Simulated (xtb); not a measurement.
F6Re (SMILES [F][Re+]([F])([F])([F])([F])[F]), charge +1, singlet, geometry from GFN2-xTB (such geometries of metal compounds can be far from the true shape) (the multiplicity is a formal guess).

The xtb input:
```
$ xtb mol.xyz --gfn 2 --chrg 1 --gbsa water --json

# file mol.xyz
7

Re     0.00000000    -0.00000000    -0.00000000
F      1.06169028    -0.44249112    -1.29720893
F     -1.06169028     0.44249112     1.29720893
F     -1.08091769     0.73857109    -1.13660253
F     -0.84271367    -1.50480895    -0.17640667
F      0.84271367     1.50480895     0.17640667
F      1.08091769    -0.73857109     1.13660253
```

Task: What total energy does GFN2-xTB with GBSA(water) (xtb) give?

Result: -31.2944 Eh

Task: What is the computed HOMO-LUMO gap (GFN2-xTB with GBSA(water))?

Result: 3.22 eV

Task: What is the computed partial charges in atom order (GFN2-xTB with GBSA(water))?

Result: Re1 1.51, F2 -0.09, F3 -0.09, F4 -0.09, F5 -0.09, F6 -0.09, F7 -0.09
